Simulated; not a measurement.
The numbers below are computed, except where a source is named.
These are the eigenvalues of the occupied orbitals of an atom or ion with whole-number occupations (hartree). Level of theory: scalar-relativistic Kohn-Sham, SCAN, spin-polarised, spherical densities, finite nucleus; meta-GGA in the generalised Kohn-Sham scheme; Fermi nuclear charge, rms radius of each element as measured or else 0.836 A^(1/3) + 0.57 fm (a radial shooting solver on a logarithmic mesh with Libxc functionals).

orbital  eigenvalue
1s up     -4181.789
1s down   -4181.776
2s up     -802.8872
2s down   -802.8794
2p up     -674.4464
2p down   -674.4347
3s up     -222.9060
3s down   -222.8966
3p up     -186.9593
3p down   -186.9486
3d up     -155.1731
3d down   -155.1610
4s up     -76.36543
4s down   -76.35364
4p up     -64.46401
4p down   -64.45436
4d up     -52.25822
4d down   -52.24174
4f up     -39.35836
4f down   -39.33451
5s up     -35.21618
5s down   -35.02663
5p up     -30.94603

Which element is it, and in what charge state? The configuration may be excited. Open shells, if any, are filled with parallel spins first.

Answer. Z = 91, protactinium, charge +28: Pa28+ in [Kr] 4d10 4f14 5s2 5p1. The list shows which subshells hold electrons but not how many an open one holds; the 1s level, -4181.8 hartree, gives Z - s = 91.5 by -(Z - s)^2/2, which with screening and relativity narrows Z to a few neighbours, and the depths of the outer levels then fix element, charge and occupations together.

The run behind this took 0.24 s (wall time) on one thread (processor not recorded).
